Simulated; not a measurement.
Reactions of `BBC`.

Isolated molecules relaxed with PBE0-D4/def2-TZVP; ΔE leaves out vibrations. CCSD(T)/CBS is the MP2 limit (def2-TZVPP, def2-QZVPP) plus CCSD(T) − MP2 in def2-TZVPP, frozen cores. This one scheme is used for every species. For Ge outer-core shells are correlated without core-valence functions, which leaves a few kJ/mol of doubt a bond. Scalar relativity is left out up to krypton. One conformer a species, not always the lowest. Close contacts that the SMILES don't draw, and that count in the energies: O···B 1.70 Å in `BC(O)OBCl`; O···B 1.66 Å in `BC(O)O`.

(1) Order these by ΔE at CCSD(T)/CBS, lowest first. (An estimate is asked.)
A. `BBC` + `BC(O)OBCl` → `BB(C)BCl` + `BC(O)O`
B. `BBC` + `N=C[SiH2]O` → `BB[SiH](O)C=N` + CH₄
C. `BBC` + `NCCN` → `BNCCN` + `BC`
D. `BBC` + `NCF` → `CBNCF` + BH₃
E. `BBC` → `BCB`
F. `BBC` + `F[SiH](F)[NH][GeH3]` → `BN[SiH](F)F` + `C[BH][GeH3]`

Largest T1 diagnostic: 0.014, for `BB[SiH](O)C=N`.

Answers

(1) C (-170.1 kJ/mol), D (-139.8 kJ/mol), F (-126.4 kJ/mol), E (-25.3 kJ/mol), B (-1.7 kJ/mol), A (+128.0 kJ/mol).

Wall-clock times of runs on species here (4 to 14 atoms): PBE0-D4/def2-TZVPP single point (17 runs), 0.25 to 3.9 s each; PBE0-D4/def2-TZVP vibrational analysis (13 runs), 1.7 s to 2.4 min each. They ran on 2 to 4 threads of various Arm Neoverse and Intel Xeon processors (where recorded). Some hosts were shared with other jobs. The program was a development build.
